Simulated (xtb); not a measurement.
F₅W (SMILES [F][W]([F])([F])([F])[F]), doublet, at a GFN2-xTB geometry (such geometries of metal compounds can be far from the true shape); GFN2-xTB with ALPB(water) in xtb.

A correct input:

Here is a job for xtb.
```
$ xtb mol.xyz --gfn 2 --chrg 0 --uhf 1 --alpb water --json

# file mol.xyz
6

W     -0.03014137    -0.02973527     0.01267717
F      1.06889118    -1.06291643     1.07015729
F     -1.46868278     0.66851128    -0.90200882
F      0.37898183     1.81301718     0.23492453
F      1.54533305     0.08537117    -1.04427276
F     -1.27669428    -1.25949322     0.53696527
```

It converges to -26.39191 Eh.

Edit:
```diff
-F     -1.27669428    -1.25949322     0.53696527
+F    -1.27669428   -1.25949322
```

What does the program do after this edit?

The z coordinate of atom 6 was lost. The program stops before any SCF cycle: `-1- Error: Could not parse coordinates from xyz file`.

Edit:
```diff
-F      1.54533305     0.08537117    -1.04427276
+F     0.44250096    0.00479666   -0.30440781
```

What happens when this is run?

Atom 5 was placed far too close to atom 1. The run ends without an error, but with the wrong result: 36.44755 Eh against -26.39191 Eh for the correct input (62.84 Eh). Signs: gap 0.78 eV in place of 1.05 eV; gradient norm 299.795 Eh/bohr in place of 0.005 Eh/bohr.

Edit:
```diff
-$ xtb mol.xyz --gfn 2 --chrg 0 --uhf 1 --alpb water --json
+$ xtb mol.xyz --gfn 3 --chrg 0 --uhf 1 --alpb water --json
```

Predict the outcome of the edited job.

--gfn 3 names no method. The program accepts it and gives the same energy as the correct input, -26.39191 Eh, so here the slip does no harm.

Edit:
```diff
-$ xtb mol.xyz --gfn 2 --chrg 0 --uhf 1 --alpb water --json
+$ xtb mol.xyz --gfn 2 --chrg 1 --uhf 1 --alpb water --json
```

Predict the outcome of the edited job.

The charge was typed as 1. The run ends without an error, but with the wrong result: -25.99361 Eh against -26.39191 Eh for the correct input (249.9 kcal/mol). Signs: gap 5.16 eV in place of 1.05 eV; gradient norm 0.054 Eh/bohr in place of 0.005 Eh/bohr.
